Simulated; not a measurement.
Reaction (ligand exchange at the Al–O bond): `[AlH2][O]C[SeH]` + `OC[SiH2]S` → `[AlH2][O]C[SiH2]S` + `OC[SeH]`

Calculated with an electronic-structure code (gas phase, PBE0-D4/def2-TZVP geometries, no zero-point term in ΔE). CCSD(T)/CBS adds triple-zeta CCSD(T) − MP2 to the extrapolated MP2 energy (def2 sets, frozen cores). Functionals use def2-TZVPP. B3LYP here is the variant with VWN-RPA as its local correlation; programs differ in this. HSE06 is defined as in plane-wave codes. For Se outer-core shells are correlated without core-valence functions, which leaves a few kJ/mol of doubt a bond. Scalar relativity is left out up to krypton. One conformer a species, not always the lowest. Close contacts that the SMILES don't draw, and that count in the energies: Se···Al 2.66 Å in `[AlH2][O]C[SeH]`.

```csv
level,ΔE (kJ/mol),difference from CCSD(T)/CBS
LDA (SPW92),27.0,7.1
PBE-D4,23.7,3.8
revPBE-D4,24.0,4.1
BLYP-D4,11.5,-8.4
r2SCAN-D4,25.0,5.1
B97M-V,17.3,-2.6
PBE0-D4,24.2,4.3
B3LYP-D4,13.0,-6.9
r2SCANh-D4,24.8,4.9
HSE06-D4,24.5,4.6
BHLYP-D4,13.3,-6.6
CAM-B3LYP-D4,9.8,-10.1
B2PLYP,13.2,-6.7
PBE-QIDH,23.5,3.6
PBE,22.3,2.4
revPBE,20.3,0.4
BLYP,8.2,-11.7
r2SCAN,25.1,5.2
B3LYP,10.5,-9.4
r2SCANh,24.9,5.0
HSE06,23.6,3.7
BHLYP,10.5,-9.4
CAM-B3LYP,9.0,-10.9
LC-ωPBE,19.3,-0.6
RPA@PBE/def2-TZVPP,18.9,-1.0
HF/def2-SVP,6.1,-13.8
MP2/def2-SVP,17.6,-2.3
CCSD/def2-SVP,14.2,-5.7
CCSD(T)/def2-SVP,17.0,-2.9
HF/def2-TZVPP,5.4,-14.5
MP2/def2-TZVPP,19.3,-0.6
SCS-MP2/def2-TZVPP,15.9,-4.0
CCSD/def2-TZVPP,15.5,-4.4
CCSD(T)/def2-TZVPP,18.6,-1.3
HF/def2-QZVPP,4.7,-15.2
MP2/def2-QZVPP,19.9,0.0
SCS-MP2/def2-QZVPP,16.3,-3.6
HF/CBS(def2),4.6,-15.3
MP2/CBS(def2),20.7,0.8
CCSD/CBS(def2),16.9,-3.0
CCSD(T)/CBS,19.9,0
```

Largest T1 diagnostic among the species: 0.013.

In def2-TZVPP, CCSD(T) changes the Hartree–Fock value by +13.1 kJ/mol (the triples alone add +3.0 kJ/mol) and MP2 changes it by +13.9 kJ/mol. Leaving LDA and LC-ωPBE aside and taking each functional with its dispersion term where it has one, the values spread over 15.2 kJ/mol, from CAM-B3LYP-D4 to r2SCAN-D4. LDA lies +4.7 kJ/mol from PBE without D4.

CCSD(T)/CBS has its own doubt, a few kJ/mol and more with outer-core shells, so smaller differences from it don't rank the levels.

Wall-clock times of runs on species here (7 to 12 atoms): revPBE-D4/def2-TZVPP single point (4 runs), 1.4 to 2.2 s each; LC-wPBE/def2-TZVPP single point (4 runs), 1.8 to 2.9 s each; CAM-B3LYP-D4/def2-TZVPP single point (4 runs), 2.5 to 4 s each; r2SCAN-D4/def2-TZVPP single point (4 runs), 3.5 to 5.5 s each; MP2/def2-QZVPP single point (4 runs), 13 to 22 s each; PBE0-D4/def2-TZVP vibrational analysis (4 runs), 61 s to 2.7 min each. They ran on 2 to 4 threads of Arm Neoverse V2 or Intel Xeon Platinum 8259CL (where recorded). Some hosts were shared, and the program was a development build.
